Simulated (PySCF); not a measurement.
# Electron correlation in At³⁺ (astatine, charge +3)

[Xe] 4f14 5d10 6s2 6p2, high-spin 3P determinant. All numbers are calculated (PySCF 2.14, scalar relativity through the core potential, in def2-QZVPPD with the def2 core potential (60 electrons) (8s7p5d4f1g, 91 functions)). Frozen: 5s2 5p6 5d10; 4 electrons correlated.

MP2 pair energies summed by pair of shells (mhartree):

```csv
pair,energy,share (%)
6s-6p,-27.94,63.0
6s-6s,-12.15,27.4
6p-6p,-4.25,9.6
```

Total MP2 correlation energy: -44.34 mhartree.

Same-spin part -7.54 and opposite-spin part -36.80 mhartree; SCS-MP2 scales them by 1/3 and 6/5 to -46.67 mhartree.

Spin-orbit coupling is strong in this species, so the high-spin LS determinant is a model state.
